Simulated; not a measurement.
**Relative stability**

The two ends of one reaction step of CH$_{9}$AlOSi, closed shell (PBE0-D4/def2-TZVP).

A:

Al1  (-0.249, -1.315, 0.696)
C2  (-1.771, -0.073, 0.538)
H3  (-0.269, -2.666, -0.174)
H4  (0.541, -1.342, 2.086)
Si5  (1.340, 1.253, -0.715)
O6  (1.096, -0.407, -0.502)
H7  (0.335, 1.786, -1.661)
H8  (1.199, 1.833, 0.632)
H9  (2.706, 1.424, -1.262)
H10  (-2.625, -0.453, 1.110)
H11  (-1.557, 0.924, 0.941)
H12  (-2.116, 0.050, -0.494)
H13  (1.369, -1.012, -1.197)
(Å)

B:

```
13
angstrom
Al 0.0917 -2.1639 0.4975
C -0.9355 0.6780 0.2950
H -0.4235 -2.4848 -0.9678
H -0.7209 -2.4909 1.8094
Si 0.1705 1.7692 -0.7555
O 1.6611 -1.5528 0.7273
H -0.6020 2.3454 -1.8872
H 0.7263 2.8786 0.0615
H 1.2975 0.9747 -1.3121
H -0.3819 0.3123 1.1656
H -1.8047 1.2218 0.6706
H -1.3183 -0.1573 -0.3041
H 2.2398 -1.3303 -0.0002
```

Program: an electronic-structure code. Basis: def2-TZVPP. Cores are frozen in the correlated methods. B3LYP uses VWN-RPA correlation.

Problem. Which structure is lower at CCSD(T), and by how much? (Judge from chemistry; the value comes from the calculation.)

Solution. The calculation gives: A, by 3.22 kcal/mol (electronic energy, against the other). By their contacts, A is CH₉AlOSi ([CH3][AlH2][OH][SiH3]) and B is a complex of CH₆Si ([CH3][SiH3]) + AlH₃O ([OH][AlH2]).

All methods give the same order:

```csv
method,E(B) − E(A) (kcal/mol)
SPW92,3.72
PBE-D4,0.94
BLYP-D4,0.88
r2SCAN-D4,2.91
B97M-V,2.81
PBE0-D4,2.62
B3LYP-D4,2.37
r2SCAN0-D4,3.82
BHLYP-D4,4.39
CAM-B3LYP-D4,3.43
wB97X-V,3.18
wB97M-V,3.16
B2PLYP,2.40
PBE-QIDH,3.57
RPA on PBE,3.02
HF,4.37
MP2,3.08
CCSD,3.43
CCSD(T),3.22
```

No T1 diagnostic of these runs exceeds 0.012.

Labels in which every atom is bracketed show which atoms are joined, not bond orders.

For scale, one of the runs: CCSD(T)/def2-TZVPP, 272 basis functions, launched by `dft run in.yaml --threads 4 --pin off --events-out ev --progress --plain --max-ram 9574MiB`. The run took 2.7 min on 4 CPU threads of an Intel Xeon (shared host), with 6.8 GiB of host memory at its peak.
